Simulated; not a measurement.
All-electron atom: Ra+ in [Rn] 7s1. Calculated with a radial shooting solver on a logarithmic mesh with Libxc functionals: scalar-relativistic Kohn-Sham, PBE, spin-unpolarised, spherical densities, point nucleus. Some entries of the table are withheld. Estimate them.

orbital  occ.  eigenvalue (eV)  r(max) (bohr)
1s          2              (1)       0.008771
2s          2        -19163.17        0.05161
2p          6        -16138.98        0.04364
3s          2        -4757.812         0.1458
3p          6        -3908.662         0.1476
3d         10        -3123.461         0.1204
4s          2        -1171.640         0.3258
4p          6        -893.9437         0.3463
4d         10        -598.0433         0.3502
4f         14        -278.2387         0.3080
5s          2        -248.1815         0.6885
5p          6        -165.3437            (2)
5d         10         -74.9173         0.8810
6s          2         -40.6461          1.517
6p          6         -22.1964          1.832
7s          1          -7.7067          3.824

Answer. 
(1) 1s eigenvalue (eV): -104249.9
(2) 5p r(max) (bohr): 0.7653

The calculation behind this needed 0.23 s (wall time) on one thread (processor not recorded).
